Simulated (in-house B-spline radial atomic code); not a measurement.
Configurations of Md III (Md2+), with energies counted from [Rn] (5f5/2)6 (5f7/2)7. All numbers are computed (Dirac-Hartree-Fock, average of each configuration as written; Fermi nucleus of rms radius 5.89206 fm) with an all-electron radial atomic-structure program (B-spline basis), not measured. Energies include first-order Breit, QED and recoil terms.

Occupations are held fixed; configurations that lie above the ionisation limit could autoionise.

```json
{"configuration": "[Rn] (5f5/2)5 (5f7/2)8", "E - E(ref) (eV)": "1.9695", "highest orbital": "5f7/2", "its <r> (bohr)": "1.079"}
{"configuration": "[Rn] (5f5/2)5 (5f7/2)7 (7d5/2)1", "E - E(ref) (eV)": "16.711", "highest orbital": "7d5/2", "its <r> (bohr)": "6.224"}
{"configuration": "[Rn] (5f5/2)5 (5f7/2)7 (8p1/2)1", "E - E(ref) (eV)": "17.192", "highest orbital": "8p1/2", "its <r> (bohr)": "7.261"}
{"configuration": "[Xe] 4f14 5d10 (5f5/2)5 (5f7/2)8 6s2 (6p1/2)2 (6p3/2)3 (6g7/2)1", "E - E(ref) (eV)": "40.155", "highest orbital": "6g7/2", "its <r> (bohr)": "14.64"}
{"configuration": "[Xe] 4f14 (5d3/2)4 (5d5/2)5 (5f5/2)5 (5f7/2)8 6s2 6p6 (8g9/2)1", "E - E(ref) (eV)": "165.84", "highest orbital": "8g9/2", "its <r> (bohr)": "28.62"}
```

(1) Order these further configurations by energy, lowest first.
A. [Xe] (4f5/2)6 (4f7/2)7 5d10 (5f5/2)5 (5f7/2)8 6s2 6p6 (8d5/2)1
B. [Xe] 4f14 5d10 (5f5/2)5 (5f7/2)8 6s2 (6p1/2)2 (6p3/2)3 10s1
C. [Rn] (5f5/2)5 (5f7/2)7 (8d3/2)1
D. [Xe] 4f14 5d10 (5f5/2)6 (5f7/2)7 6s2 (6p1/2)1 (6p3/2)4 (10p3/2)1
E. [Xe] 4f14 5d10 (5f5/2)5 (5f7/2)8 6s2 (6p1/2)2 (6p3/2)3 (8d5/2)1

(2) How far above the reference does [Xe] 4f14 (5d3/2)4 (5d5/2)5 (5f5/2)5 (5f7/2)8 6s2 6p6 (7d3/2)1 lie?

Results:

(1) C (19.975 eV), E (38.249 eV), B (39.598 eV), D (54.818 eV), A (615.85 eV).

(2) 158.87 eV; its least bound orbital is 7d3/2 with <r> = 6.067 bohr.

Timing: 12 timed runs behind this took 2.3 to 4.7 s of wall time each (median 2.4 s), on one thread (processor not recorded).
